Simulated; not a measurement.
The numbers below are computed, except where a source is named.
The zirconium ion Zr16+, configuration [Ar] 3d6 (the NIST ground configuration).

Level of theory: scalar-relativistic Kohn-Sham, PBE, spin-polarised, spherical densities, finite nucleus; open shells are filled with parallel spins first (spin-orbit coupling, left out, can overturn this in heavy ions); Fermi nuclear charge, rms radius 4.2694 fm (a radial shooting solver on a logarithmic mesh with Libxc functionals).

Energy parts (hartree):
total: -3478.04731
kinetic: 3579.88898
electron-nucleus: -7955.41130
Hartree: 996.28142
exchange-correlation: -98.80640

Orbitals (lengths in bohr, moments of r in powers of bohr; r(max) is where P^2 peaks):
orbital,occ.,eigenvalue (hartree),<1/r>,r(max)
1s up,1,-672.7722,41.25,0.02414
1s down,1,-672.7709,41.25,0.02414
2s up,1,-108.4283,9.265,0.1369
2s down,1,-108.1607,9.282,0.1368
2p up,3,-98.63375,9.024,0.1094
2p down,3,-98.43405,9.039,0.1093
3s up,1,-30.61327,3.321,0.3975
3s down,1,-30.26706,3.302,0.3983
3p up,3,-27.40957,3.186,0.3886
3p down,3,-27.05734,3.166,0.3896
3d up,5,-22.37934,2.997,0.3263
3d down,1,-21.97374,2.980,0.3281
4s up,0,-13.48009,1.533,0.8960
4s down,0,-13.36740,1.523,0.9002
4p up,0,-12.33384,1.464,0.9218
4p down,0,-12.22354,1.455,0.9268

The highest occupied level is 3d down at -597.94 eV. For comparison, the ionisation energy in NIST's Atomic Spectra Database is 622 eV (theoretical). In exact Kohn-Sham theory the highest level is minus the ionisation energy, but local and semilocal functionals leave it too shallow, through self-interaction and a potential that decays too fast; potentials with the right tail come closer. Spin moment in Bohr magnetons: 4.

The calculation behind this took 0.12 s on one thread (processor not recorded).
